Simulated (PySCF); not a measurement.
Gas-phase reaction: CF4 + Br2 ⇌ CF3Br + BrF

Computed with PySCF and rigid-rotor harmonic-oscillator thermochemistry at 1 bar. † marks an energy on the PBE0/def2-TZVP geometry and frequencies; other levels use their own. 6-31G* has spherical d functions here. All species are closed-shell singlets. B3LYP is the form with VWN-RPA correlation. Br: all electrons, no relativistic terms.

```json
[
 {"level": "B3LYP/6-31G*", "ΔH°(298 K), kJ": "…"},
 {"level": "BLYP/def2-TZVP†", "ΔH°(298 K), kJ": "…"},
 {"level": "HF/6-31G*", "ΔH°(298 K), kJ": "249"},
 {"level": "HF/def2-TZVP†", "ΔH°(298 K), kJ": "233"},
 {"level": "PBE0/def2-TZVP", "ΔH°(298 K), kJ": "…"},
 {"level": "ωB97M-V/def2-TZVP†", "ΔH°(298 K), kJ": "189"},
 {"level": "ωB97X-V/def2-TZVP†", "ΔH°(298 K), kJ": "188"}
]
```

Q: What belongs in the gaps?

A: 
- B3LYP/6-31G*, ΔH°(298 K), kJ: 210
- BLYP/def2-TZVP†, ΔH°(298 K), kJ: 170
- PBE0/def2-TZVP, ΔH°(298 K), kJ: 197
